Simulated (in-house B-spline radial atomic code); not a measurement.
**The radon ion Rn⁷⁺: [Kr] 4d10 4f14 5s2 (5p1/2)1 (5p3/2)4 5d10 6s1 (10g9/2)1 (an excited or competing configuration)**

All numbers are computed (Dirac-Hartree-Fock, average of the jj configuration; Fermi nucleus of rms radius 5.6915 fm) with a B-spline radial code for spherical atoms, not measured.

Z_r = [3n² - l(l+1)]/(2<r>); Z_e = n√(-2ε); the last column is Slater's effective charge. Values are occupation-weighted means over j. An effective charge above Z reflects the relativistic contraction of the inner shells.

```csv
shell,electrons,ε (eV),<r> (bohr),Z_r,Z_e,Slater
1s,2,-99196,0.01504,99.71,85.39,85.70
2s,2,-18313,0.0625,96.00,73.38,81.85
2p,6,-15757,0.05735,87.18,68.06,81.85
3s,2,-4652.9,0.1623,83.17,55.48,74.75
3p,6,-3907.9,0.1645,75.97,50.84,74.75
3d,10,-3098.1,0.1507,69.69,45.27,64.85
4s,2,-1236.4,0.3561,67.39,38.13,58.25
4p,6,-985.08,0.3787,60.73,34.04,58.25
4d,10,-680.46,0.397,52.89,28.29,46.85
4f,14,-358.17,0.4051,44.44,20.52,35.45
5s,2,-334.35,0.771,48.64,24.79,28.70
5p,5,-254.08,0.8679,42.05,21.61,28.70
5d,10,-160.17,1.023,33.73,17.16,15.85
6s,1,-116.86,1.614,33.45,17.58,11.55
10g,1,-8.9183,16.98,8.24,8.10,-
```

The least bound orbital is 10g9/2 at -8.918 eV, and it is also the most diffuse (<r> = 16.98 bohr). The part-filled 5p shell lies below the filled 5d shell in orbital energy.

For the 1s electron the small component carries 10.9 % of the norm, the zero-frequency Breit interaction raises the level by 403.9 eV, self-energy by 267.8 eV, and vacuum polarisation lowers it by 60.72 eV.

The density falls to 0.001 bohr⁻³ at 2.724 bohr; Σ<r²> = 352.54 bohr² gives, by the non-relativistic formula and without the paramagnetism of open shells, a Langevin diamagnetic susceptibility of -279.2×10⁻⁶ cm³/mol.

Time and hardware: the calculation behind this took 1.9 s of wall time on one thread (processor not recorded).
